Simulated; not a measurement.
Start from `CC1=CC(C(F)(F)F)=[O+][Ti-]([CH3])([F])([Cl])[O]1` and change one atom or group to get `CC1=CC(C(F)(F)F)=[O+][Ti-]([F])([Cl])([Cl])[O]1`.

PBE0-D4/def2-TZVP geometries, multiplicity 1.

Scalar relativity is left out up to krypton.

```json
{"property": "LUMO energy (PBE/def2-TZVPP) / eV", "`CC1=CC(C(F)(F)F)=[O+][Ti-]([CH3])([F])([Cl])[O]1`": "-3.74"}
{"property": "HOMO–LUMO gap (PBE0/def2-TZVPP) / eV", "`CC1=CC(C(F)(F)F)=[O+][Ti-]([CH3])([F])([Cl])[O]1`": "5.21"}
{"property": "size of the dipole moment (PBE/def2-TZVPP) / D", "`CC1=CC(C(F)(F)F)=[O+][Ti-]([CH3])([F])([Cl])[O]1`": "4.83"}
{"property": "HOMO energy (PBE0/def2-TZVPP) / eV", "`CC1=CC(C(F)(F)F)=[O+][Ti-]([CH3])([F])([Cl])[O]1`": "-8.13"}
{"property": "HOMO–LUMO gap (B3LYP/def2-TZVPP) / eV", "`CC1=CC(C(F)(F)F)=[O+][Ti-]([CH3])([F])([Cl])[O]1`": "4.75"}
{"property": "HOMO–LUMO gap (PBE/def2-TZVPP) / eV", "`CC1=CC(C(F)(F)F)=[O+][Ti-]([CH3])([F])([Cl])[O]1`": "2.95"}
```

What does the change do to each property? (Estimate.)

The program gave:
```csv
property,`CC1=CC(C(F)(F)F)=[O+][Ti-]([F])([Cl])([Cl])[O]1`,shift
LUMO energy (PBE/def2-TZVPP) / eV,-4.20,-0.46
HOMO–LUMO gap (PBE0/def2-TZVPP) / eV,4.94,-0.27
size of the dipole moment (PBE/def2-TZVPP) / D,5.57,0.74
HOMO energy (PBE0/def2-TZVPP) / eV,-8.38,-0.25
HOMO–LUMO gap (B3LYP/def2-TZVPP) / eV,4.51,-0.24
HOMO–LUMO gap (PBE/def2-TZVPP) / eV,2.99,0.04
```

With PBE0 the HOMO falls by 0.25 eV and the LUMO falls by 0.51 eV, so the gap narrows by about 0.26 eV. PBE moves the HOMO by -0.50 eV and ωB97M-V by -0.16 eV. Dipoles are sizes alone; their direction can turn.

B3LYP here is the variant with VWN-RPA as its local correlation; programs differ in this.

Wall times of runs on species here (18 to 21 atoms): PBE0-D4/def2-TZVPP single point (2 runs), 2.5 to 2.6 s each; B97M-V/def2-TZVPP single point (2 runs), 3 to 3.4 s each; wB97M-V/def2-TZVPP single point (2 runs), 4.7 to 5 s each; PBE0-D4/def2-TZVP relaxation (2 runs), 18 to 30 s each. They ran on one NVIDIA H100 GPU, with 11 threads of AMD EPYC 7R13. The hosts were shared, and the program was a development build.
